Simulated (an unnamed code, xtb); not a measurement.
Two isomers of C2H6FIn

Structure a: `C[CH2][InH][F]`, a singlet. Structure b: `[CH3][In]([CH3])[F]`, a singlet. Both are isolated molecules in the gas phase, relaxed with PBE0-D3(BJ)/def2-SVP; the shapes shown needn't be the lowest conformers.

a (Å):

```xyz
10

C     0.6699    0.7623   -1.4420
C     0.3596    0.7156    0.0477
F    -1.3469   -0.7274    2.6282
In   -1.1351   -0.7172    0.6611
H    -2.2097   -1.8645   -0.0435
H     1.0503   -0.2004   -1.8184
H     1.4384    1.5206   -1.6684
H     1.2558    0.4783    0.6441
H     0.0002    1.6898    0.4187
H    -0.2166    1.0158   -2.0444
```

b (Å):

```yaml
atoms:
  - { symbol: C, position_ang: [0.8197, 1.3338, 1.8206] }
  - { symbol: C, position_ang: [-0.0608, -1.8716, -0.4878] }
  - { symbol: F, position_ang: [-1.8420, 0.9765, -0.2150] }
  - { symbol: In, position_ang: [-0.2059, 0.0590, 0.4344] }
  - { symbol: H, position_ang: [1.7495, 0.8797, 2.1884] }
  - { symbol: H, position_ang: [0.1513, 1.5391, 2.6695] }
  - { symbol: H, position_ang: [1.0481, 2.2860, 1.3202] }
  - { symbol: H, position_ang: [0.0280, -1.7350, -1.5755] }
  - { symbol: H, position_ang: [-0.9853, -2.4303, -0.2822] }
  - { symbol: H, position_ang: [0.8030, -2.4409, -0.1194] }
```

Question: Which of the two would you expect CCSD(T)/def2-SVP + ΔMP2/def2-TZVPP electronic energies to favour?

Answer: Structure b; the calculation gives E(b) − E(a) = −11.7 kcal/mol.

Level by level:

```csv
level,geometry,E(b) − E(a) (kcal/mol),departure from the last row (kcal/mol),"job, with rough time for the two"
GFN2-xTB,GFN2-xTB,+1.7,+13.4,optimisation
HF/STO-3G,GFN2-xTB,−7.4,+4.3,"single point, 0.76 s"
r2SCAN-D4/def2-SVP,GFN2-xTB,−7.3,+4.4,"single point, 3.4 s"
PBE0-D3(BJ)/def2-SVP,PBE0-D3(BJ)/def2-SVP,−8.2,+3.5,"optimisation, 2.1 min"
HF/def2-SVP,PBE0-D3(BJ)/def2-SVP,−7.6,+4.1,part of the CCSD(T) run
MP2/def2-SVP,PBE0-D3(BJ)/def2-SVP,−9.1,+2.6,part of the CCSD(T) run
CCSD(T)/def2-SVP,PBE0-D3(BJ)/def2-SVP,−8.1,+3.6,single point
CCSD(T)/def2-SVP + ΔMP2/def2-TZVPP,PBE0-D3(BJ)/def2-SVP,−11.7,,"single point, 30 s"
```

As drawn, b has 1 C–In, 1 C–H in place of 1 C–C, 1 In–H.

GFN2-xTB puts the two in the other order. The largest departure from CCSD(T)/def2-SVP + ΔMP2/def2-TZVPP is that of GFN2-xTB, 13.4 kcal/mol. The last row adds to CCSD(T) the change of the MP2 difference between the two basis sets, here −3.6 kcal/mol, a large step that makes the value less sure.

With harmonic frequencies from PBE0-D3(BJ)/def2-SVP (ideal gas, rigid rotor, one conformer each, 298.15 K, 1 atm): on the last row, ΔE + ΔZPE = −11.4 kcal/mol. A mode under 50 cm⁻¹ makes harmonic enthalpies and free energies unreliable, so none is given.

The correlated steps freeze 7 core orbitals; the filled d shell of In is correlated, in a basis made for valence electrons. Atoms past krypton carry core potentials in the def2 sets, other sets are all-electron and non-relativistic, and no spin–orbit term is included. Codes used: unnamed code, xtb 6.7.1; the last row on 2 threads of Arm Neoverse V1 on a shared host.
